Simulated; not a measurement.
Question: Coherent X-ray form factor from a spherical all-electron density. All-electron calculation, Dirac Kohn-Sham, LB94 model potential, spin-unpolarised, spherical densities, finite nucleus; Fermi nuclear charge, rms radius of each element as measured or else 0.836 A^(1/3) + 0.57 fm. Program: a radial shooting solver on a logarithmic mesh with Libxc functionals.

| sin(theta)/lambda (1/angstrom) | f0 (electrons) |
|---|---|
| 0.05 | 74.793 |
| 0.1 | 74.180 |
| 0.15 | 73.181 |
| 0.2 | 71.827 |
| 0.25 | 70.160 |
| 0.3 | 68.230 |
| 0.4 | 63.797 |
| 0.5 | 58.963 |
| 0.6 | 54.111 |
| 0.8 | 45.360 |
| 1 | 38.451 |
| 1.25 | 31.960 |
| 1.5 | 26.926 |
| 2 | 19.648 |

The species is in the configuration that NIST lists as its ground one. Which atom or ion scatters so?

Answer: The californium ion Cf23+, [Xe] 4f14 5d7. Extrapolating in s^2 from the first two rows gives f0(0) = 75.0, near the electron count 75; among species with that count, the fall with angle is slower the higher Z, and the table is that of Z = 98; from so few rows the species is fixed only to a neighbour or two.

The run behind this took 0.21 s on one thread (processor not recorded).
